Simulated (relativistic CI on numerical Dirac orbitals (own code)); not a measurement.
Level scheme of Db⁵⁹⁺

Method of calculation: Dirac-Coulomb-Breit CI, separate exchange-only KLI orbitals for each configuration, QED by a radiative potential, unscaled Slater integrals (own radial code, finite nucleus).

Configuration list (outside the closed core [Ar] 3d10): 4s2 4p6 4d10, 4s2 4p6 4d9 4f, 4s2 4p5 4d10 4f, 4s 4p6 4d10 4f, 4s2 4p6 4d9 5s, 4s2 4p6 4d9 5p, 4s2 4p6 4d9 5d, 4s2 4p5 4d10 5s, 4s2 4p6 4d9 5f, 4s2 4p5 4d10 5p, 4s2 4p6 4d9 5g, 4s2 4p6 4d9 6s, 4s2 4p5 4d10 5d, 4s 4p6 4d10 5s, 4s2 4p6 4d9 6p, 4s2 4p5 4d10 5f, 4s2 4p6 4d9 6d, 4p6 4d10 4f2, 4p6 4d9 4f3, 4p5 4d10 4f3, 4p6 4d9 4f2 5s, 4p6 4d9 4f2 5p, 4p6 4d9 4f2 5d. Double excitations out of closed p, d and f shells are left out; levels of such configurations are missing from the list, as are those of other unlisted configurations, and high levels can miss mixing partners. These lack a partner that the ground configuration has and come out too high: 4s2 4p5 4d10 5s, 4s2 4p6 4d9 5f, 4s2 4p5 4d10 5p, 4s2 4p6 4d9 5g, 4s2 4p6 4d9 6s.

```tsv
No.	Configuration	Term	J	E (eV)	%	Landé g	jj configuration (%)
1	4s2 4p6 4d10	1S	0	0.00	100		closed (100)
2	4s2 4p6 4d9 4f	3P°	0	342.20	100		4d5/2^5 4f5/2 (100)
3	4s2 4p6 4d9 4f	3P°	1	348.36	68	1.173	4d5/2^5 4f5/2 (96)
4	4s2 4p6 4d9 4f	3H°	5	353.73	54	1.017	4d5/2^5 4f5/2 (100)
5	4s2 4p6 4d9 4f	3D°	2	355.49	53	1.058	4d5/2^5 4f5/2 (99)
6	4s2 4p6 4d9 4f	3F°	3	360.01	55	1.043	4d5/2^5 4f5/2 (99)
7	4s2 4p6 4d9 4f	3G°	4	360.92	50	1.018	4d5/2^5 4f5/2 (100)
8	4s2 4p6 4d9 4f	3H°	6	383.58	100	1.157	4d5/2^5 4f7/2 (100)
9	4s2 4p6 4d9 4f	1D°	2	385.49	51	1.118	4d5/2^5 4f7/2 (99)
10	4s2 4p6 4d9 4f	3F°	4	392.21	66	1.151	4d5/2^5 4f7/2 (100)
11	4s2 4p6 4d9 4f	3G°	5	395.08	82	1.154	4d5/2^5 4f7/2 (100)
12	4s2 4p6 4d9 4f	3D°	3	396.23	47	1.129	4d5/2^5 4f7/2 (99)
13	4s2 4p6 4d9 4f	3D°	1	411.77	55	0.852	4d5/2^5 4f7/2 (76)
14	4s2 4p6 4d9 4f	3H°	4	459.59	83	0.827	4d3/2^3 4d5/2^6 4f5/2 (100)
15	4s2 4p6 4d9 4f	3F°	2	463.42	51	0.862	4d3/2^3 4d5/2^6 4f5/2 (99)
16	4s2 4p6 4d9 4f	3G°	3	471.95	69	0.825	4d3/2^3 4d5/2^6 4f5/2 (100)
17	4s2 4p6 4d9 4f	3P°	2	489.98	45	1.258	4d3/2^3 4d5/2^6 4f7/2 (99)
18	4s2 4p6 4d9 4f	3H°	5	495.20	45	1.033	4d3/2^3 4d5/2^6 4f7/2 (100)
19	4s2 4p6 4d9 4f	3F°	3	500.20	41	1.130	4d3/2^3 4d5/2^6 4f7/2 (100)
20	4s2 4p6 4d9 4f	3G°	4	501.94	47	1.065	4d3/2^3 4d5/2^6 4f7/2 (100)
21	4s2 4p6 4d9 4f	1P°	1	513.07	83	0.948	4d3/2^3 4d5/2^6 4f5/2 (80)
22	4s2 4p5 4d10 4f	3D	1	782.57	100	0.490	4p3/2^3 4f5/2 (100)
23	4s2 4p5 4d10 4f	3G	4	790.45	55	1.027	4p3/2^3 4f5/2 (100)
24	4s2 4p5 4d10 4f	3D	2	791.55	56	0.945	4p3/2^3 4f5/2 (95)
25	4s2 4p5 4d10 4f	3F	3	795.82	51	0.991	4p3/2^3 4f5/2 (100)
26	4s2 4p5 4d10 4f	3G	5	819.96	100	1.190	4p3/2^3 4f7/2 (100)
27	4s2 4p5 4d10 4f	1F	3	825.39	45	1.130	4p3/2^3 4f7/2 (100)
28	4s2 4p5 4d10 4f	3F	4	830.91	71	1.169	4p3/2^3 4f7/2 (100)
29	4s2 4p5 4d10 4f	1D	2	832.53	63	0.983	4p3/2^3 4f7/2 (95)
30	4s2 4p6 4d9 5s	3D	3	1075.48	100	1.324	4d5/2^5 5s (100)
31	4s2 4p6 4d9 5s	1D	2	1077.50	58	1.059	4d5/2^5 5s (100)
32	4s2 4p6 4d9 5p	3P°	2	1174.99	50	1.286	4d5/2^5 5p1/2 (100)
33	4s2 4p6 4d9 5p	3F°	3	1176.27	45	1.100	4d5/2^5 5p1/2 (100)
34	4s2 4p6 4d9 5s	3D	1	1183.82	100	0.487	4d3/2^3 4d5/2^6 5s (100)
35	4s2 4p6 4d9 5s	3D	2	1185.16	58	1.087	4d3/2^3 4d5/2^6 5s (100)
36	4s2 4p6 4d9 5p	3F°	2	1283.54	76	0.753	4d3/2^3 4d5/2^6 5p1/2 (100)
37	4s2 4p6 4d9 5p	3D°	1	1287.00	49	0.830	4d3/2^3 4d5/2^6 5p1/2 (100)
38	4s2 4p5 4d10 4f	3G	3	1376.72	73	0.816	4p1/2 4p3/2^4 4f5/2 (100)
39	4s2 4p5 4d10 4f	3F	2	1387.40	44	0.878	4p1/2 4p3/2^4 4f5/2 (100)
40	4s2 4p5 4d10 4f	3D	3	1410.22	53	1.191	4p1/2 4p3/2^4 4f7/2 (100)
41	4s2 4p5 4d10 4f	3G	4	1413.25	41	1.074	4p1/2 4p3/2^4 4f7/2 (100)
42	4s2 4p6 4d9 5p	3F°	4	1418.88	100	1.242	4d5/2^5 5p3/2 (100)
43	4s2 4p6 4d9 5p	1D°	2	1419.98	47	1.201	4d5/2^5 5p3/2 (99)
44	4s2 4p6 4d9 5p	1P°	1	1420.32	59	1.109	4d5/2^5 5p3/2 (98)
45	4s2 4p6 4d9 5p	3D°	3	1423.98	71	1.231	4d5/2^5 5p3/2 (100)
```

Energies count from the lowest computed level; ° marks odd parity. Filled j subshells are mostly left out of the jj labels.

The mean weight of the leading LS term, summed over parents, in these 45 levels is 65 %, and that of the leading jj configuration (from the same eigenvectors) 98 %, so jj coupling describes them better and the LS labels are nominal.

At this charge energies of transitions that change n are usually good to better than 1 %, and those within a shell (Δn = 0) to a few per cent.

LS names give the leading component of a level, which can be under half, so a name can repeat, a term be missing and a line seem to break the LS rules.

The calculation behind this took 3.3 s of wall time on one thread of Arm Neoverse V2. The host was shared with other jobs.
